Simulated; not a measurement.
Computed order of ionisation of francium. At each step one electron was removed from each of the four highest sub-shells of the ion before, moves of one valence electron (up to charge 6) and the configuration listed by NIST were tried, and the lowest configuration was kept. Calculated with a radial shooting solver on a logarithmic mesh with Libxc functionals: Dirac Kohn-Sham, PBE, spin-unpolarised, spherical densities, finite nucleus; Fermi nuclear charge, rms radius of each element as measured or else 0.836 A^(1/3) + 0.57 fm. Sub-shells are occupied by j as written (lower j first in brackets).

| species | lowest configuration found | NIST configuration | margin to the next tried (eV) | IE (eV) | NIST IE (eV) | kind |
|---|---|---|---|---|---|---|
| Fr | [Rn] 7s1 | same | 1.439 | 4.030 | 4.073 | exp. |
| Fr+ | [Rn] | same | 10.935 | 20.684 | 22 | semi-emp. |
| Fr2+ | [Hg] 6p(1/2: 2, 3/2: 3) | same | 5.061 | 30.120 | 34 | semi-emp. |
| Fr3+ | [Hg] 6p(1/2: 2, 3/2: 2) | same | 5.497 | 40.105 | 39 | theory |
| Fr4+ | [Hg] 6p(1/2: 2, 3/2: 1) | same | 5.954 | 50.555 | 50 | theory |
| Fr5+ | [Hg] 6p(1/2: 2, 3/2: 0) | same | 6.429 | 68.328 | 67 | theory |
| Fr6+ | [Hg] 6p(1/2: 1, 3/2: 0) | same | 15.030 | 80.598 | 80 | theory |
| Fr7+ | [Hg] | same | 15.566 | 109.33 | 106 | theory |
| Fr8+ | [Xe] 4f14 5d10 6s1 | same | 37.223 | 123.42 | 120 | theory |
| Fr9+ | [Xe] 4f14 5d10 | same | 39.551 | 179.80 | 179 | theory |
| Fr10+ | [Xe] 4f14 5d(3/2: 4, 5/2: 5) | same | 5.552 | 201.56 | 200 | theory |
| Fr11+ | [Xe] 4f14 5d(3/2: 4, 5/2: 4) | same | 5.771 | 223.87 | 222 | theory |
| Fr12+ | [Xe] 4f14 5d(3/2: 4, 5/2: 3) | same | 5.994 | 246.68 | 245 | theory |
| Fr13+ | [Xe] 4f14 5d(3/2: 4, 5/2: 2) | same | 6.220 | 269.99 | 269 | theory |

Reference values: NIST Atomic Spectra Database (exp. = measured, semi-emp. = semi-empirical, theory = theoretical value adopted there). Spin polarisation and multiplet splitting are left out, so open shells lie too high by an amount that depends on their filling.

Beside tabulated values, note that spin-unpolarised runs miss the spin-polarisation part of the exchange energy of open shells.

Cost: 15 timed runs behind this took 0.2 to 5.2 s of wall time each (median 0.21 s), on one thread (processor not recorded).
